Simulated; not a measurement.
Saddle point of CH₉F₃OSi₂, singlet (CH₆F₂Si₂ ([CH3][Si]([F])([F])[SiH3]) + H₂O + HF → CH₄F₂OSi ([CH3][Si]([OH])([F])[F]) + SiH₄ + HF; bonds formed: Si1–O7, Si2–H8, H6–F9; bonds broken: Si1–Si2, H6–O7, H8–F9), PBE0-D4/def2-TZVP structure:

Si1  (-0.597, 0.490, -0.314)
Si2  (1.471, -0.585, -1.474)
F3  (-1.950, 0.369, -1.163)
F4  (0.094, 1.653, -1.226)
C5  (-0.793, 1.355, 1.307)
H6  (-0.140, -1.424, 0.982)
O7  (-0.955, -1.272, 0.307)
H8  (1.058, -0.522, 0.229)
F9  (1.089, -1.134, 1.364)
H10  (2.533, 0.414, -1.713)
H11  (2.022, -1.953, -1.314)
H12  (0.479, -0.612, -2.582)
H13  (-1.587, 0.918, 1.916)
H14  (-1.026, 2.406, 1.121)
H15  (0.134, 1.304, 1.882)
H16  (-1.832, -1.406, 0.680)
(Å)

Energies are electronic, without zero-point energy. Barriers and step energies count from the start structure reached by relaxing down the imaginary mode; all methods use the PBE0-D4 structures, on which another method's saddle can fall below an end. Computed with an electronic-structure code (basis: def2-TZVPP, with def2-QZVPP for the basis limit); correlated methods freeze the cores. B3LYP uses VWN-RPA correlation. Extrapolation: Hartree–Fock as exp(−7.88 √X), correlation as X^−2.97.

```tsv
method	barrier (eV)	step energy (eV)
SPW92	0.667	-1.209
PBE-D4	?	-1.170
BLYP-D4	1.537	-1.325
r2SCAN-D4	1.354	-1.382
B97M-V	?	-1.389
PBE0-D4	1.551	-1.273
B3LYP-D4	?	-1.400
r2SCAN0-D4	1.573	-1.428
BHLYP-D4	2.004	-1.502
CAM-B3LYP-D4	1.684	-1.479
wB97X-V	1.705	-1.385
wB97M-V	1.635	-1.429
B2PLYP	1.759	-1.482
PBE-QIDH	1.693	-1.416
RPA on PBE	1.764	-1.453
HF	2.807	-1.737
MP2	1.712	-1.502
CCSD	1.990	-1.490
CCSD(T)	1.807	-1.449
```

Q: Fill in the withheld barriers. (An estimate is asked for; the value comes from the calculation.)

A: The calculation gives: B97M-V 1.648; PBE-D4 1.291; B3LYP-D4 1.712 eV. Each is the energy of the saddle less that of the start structure, by the same method.

For comparison, the barrier by CCSD(T) at an estimated basis limit (MP2 extrapolated from triple and quadruple zeta, plus CCSD(T) − MP2 in triple zeta) is 1.787 eV.

The T1 diagnostic stays at or below 0.013.

Labels in which every atom is bracketed show which atoms are joined, not bond orders.

For scale, one of the runs: CCSD(T)/def2-TZVPP, 365 basis functions, launched by `dft run in.yaml --threads 4 --pin off --events-out ev --progress --plain --max-ram 46080MiB --backend cuda --devices 0, --max-vram 37GiB`. Time: 18 s of wall clock on 4 CPU threads of an AMD EPYC 7R13 and a share of one NVIDIA H100; the host was shared. Peak host memory: 0.9 GiB.
